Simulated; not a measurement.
CH4BFO2 (`OBOCF`). Total charge 0; spin multiplicity 1.

Cartesian coordinates in Å:
```
O -0.354 -1.658 -1.539
B -0.545 -0.644 -0.671
O 0.502 -0.221 0.106
C 0.364 0.875 0.932
F 0.760 2.003 0.264
H 0.553 -1.981 -1.542
H -1.627 -0.143 -0.581
H 1.025 0.748 1.792
H -0.677 1.021 1.238
```

(1) What are the harmonic wavenumbers in cm⁻¹ at PBE0-D4/def2-TZVP (finite differences of forces, unscaled)? (An estimate is asked.)

(2) Is this a minimum?

(3) Give the ideal-gas thermochemistry at 298.15 K and 1 bar (rigid rotor, harmonic oscillator; point group C1, symmetry number 1).

(4) And at 400, 500, 600, 800 and 1000 K?

Results:

(1) The program gave: 83, 135, 286, 441, 586, 632, 920, 956, 1066, 1082, 1169, 1175, 1255, 1317, 1422, 1476, 1529, 2639, 3053, 3124, 3856.

(2) Yes, all 21 modes are real.

(3) Zero-point energy 168.7 kJ/mol; H(298) − E = 185.6 kJ/mol; entropy 313.5 J/(mol·K), of which translation 163.2, rotation 106.6, vibration 43.7; G(298) − E = 92.2 kJ/mol. Modes under 100 cm⁻¹ are hindered rotations or soft bends, so the harmonic entropy is rough.

(4) 
| T (K) | H − E (kJ/mol) | S (J/mol/K) | G − E (kJ/mol) |
| --- | --- | --- | --- |
| 400 | 194.9 | 340.0 | 58.9 |
| 500 | 205.6 | 363.9 | 23.7 |
| 600 | 217.8 | 386.1 | -13.9 |
| 800 | 245.4 | 425.7 | -95.1 |
| 1000 | 276.3 | 460.1 | -183.8 |

Wall-clock times of runs on this molecule (9 atoms): PBE0-D4/def2-TZVP relaxation, 26 s; PBE0-D4/def2-TZVP vibrational analysis, 1.8 min. They ran on 2 threads of Arm Neoverse V2. The hosts were shared, and the program was a development build.
